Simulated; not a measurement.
Molecule: TlCl, net charge 0, triplet state. 
Structure (B3LYP-D3(BJ)/def2-TZVP minimum search):
```
Tl
Cl 1 2.5962
```
Charge 0, spin multiplicity 3.

Basis-set convergence of Hartree-Fock and CCSD(T) correlation energies (hartree) with the program. Frozen core in correlated methods unless marked; unrestricted references for open shells; no spin-orbit coupling. The frozen core is the preceding noble-gas configuration, with the filled d and f shells of earlier blocks. Elements after Kr use the def2 effective core potentials (scalar-relativistic).

```
basis       functions       E(HF)  E(corr, CCSD(T))
----------  ---------  ----------  ----------------
def2-SVP           44  -630.82151          -0.17286
def2-TZVPP         92  -630.98173          -0.24339
def2-QZVPP        152  -630.99549          -0.26495
```

Task: Extrapolate the correlation energy of the two largest sets (X = 3 and 4) as X^-3.

Result: E(corr) = (64·(-0.26495) - 27·(-0.24339))/37 = -0.2807 Eh, an estimate of the basis-set limit. The largest set recovers 94.4 % of it.
